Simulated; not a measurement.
The numbers below are computed, except where a source is named.
Species: Pu69+. Configuration: [Ar] 3d7.

Code: a radial shooting solver on a logarithmic mesh with Libxc functionals. Model: scalar-relativistic Kohn-Sham, PBE, spin-unpolarised, spherical densities, point nucleus.

Energy parts (eV):
total: -672674.65
kinetic: 821179.01
electron-nucleus: -1571665.58
Hartree: 85968.30
exchange-correlation: -8156.38

Orbitals (lengths in bohr, moments of r in powers of bohr):
orbital  occ.  eigenvalue (eV)  <1/r>      <r>
1s          2        -127434.7  128.1  0.01320
2s          2        -27983.22  30.29  0.05521
2p          6        -23921.62  24.93  0.05173
3s          2        -10383.46  11.51   0.1388
3p          6        -9238.228  10.02   0.1419
3d          7        -8370.551  9.278   0.1278

The highest occupied level is 3d at -8370.6 eV. For comparison, the ionisation energy in NIST's Atomic Spectra Database is 8360 eV (theoretical). In exact Kohn-Sham theory the highest level is minus the ionisation energy; the functional's error, spin-orbit coupling or QED terms that a run lacks, the filling of open shells and the uncertainty of a tabulated value can all part the two. The density falls to 0.001 e/bohr^3 at r = 0.48 bohr. Summed over all electrons, <r^2> = 0.3439 bohr^2, which gives a Langevin (diamagnetic) susceptibility term of -0.272 x 10^-6 cm^3/mol.

Beside tabulated values, note that spin-unpolarised runs miss the spin-polarisation part of the exchange energy of open shells, and scalar-relativistic runs lack spin-orbit coupling.

The calculation behind this took 0.11 s of wall time on one thread (processor not recorded).
